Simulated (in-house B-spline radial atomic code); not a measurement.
The numbers below are computed, except where a source is named.
# C6 from the polarisability at imaginary frequency: Lr II (Lr+)

PBE linear response of the closed shell [Rn] 5f14 7s2, from an all-electron radial atomic-structure program (B-spline basis); scalar-relativistic (spin-free one-electron X2C), finite nucleus, no spin-orbit coupling; shells from n = 5 respond.

The dispersion coefficient of two like species is C6 = (3/π) ∫ α(iu)² du from 0 to ∞.

```csv
u (hartree),α(iu) (bohr³)
0,50.22
0.0849,44.55
0.198,30.55
0.339,18.97
0.566,10.96
0.849,7.107
1.27,4.661
1.98,2.871
2.83,1.881
4.24,1.114
7.07,0.5295
14.1,0.1687
```

(1) Fit one oscillator, α(iu) = α(0)/(1 + u²/ω²), through u = 0.566 and estimate C6.

(2) How does that compare with the full integral?

Results:

(1) From α(0)/α(iu) − 1 = 50.22/10.96 − 1 = 3.5821, ω = u/√3.5821 = 0.2991 hartree (8.1 eV). London's formula gives C6 = (3/4) α(0)² ω = 0.75 × 50.22² × 0.2991 = 565.7 hartree·bohr⁶, and the oscillator holds f = α(0) ω² = 4.49 electrons, of a sum of oscillator strengths of 46.5.

(2) The program's quadrature over all excitations gives C6 = 520.7, so the single oscillator is off by +8.6 %. At the last point the fit gives α = 0.0226 against 0.169: higher excitations, and deeper shells where there are any, keep the true curve higher at large u.

The calculation behind this took 2.3 s of wall time on one thread of Intel Xeon Platinum 8259CL (Skylake/Cascade Lake). The host was shared with other jobs, which can slow a run.
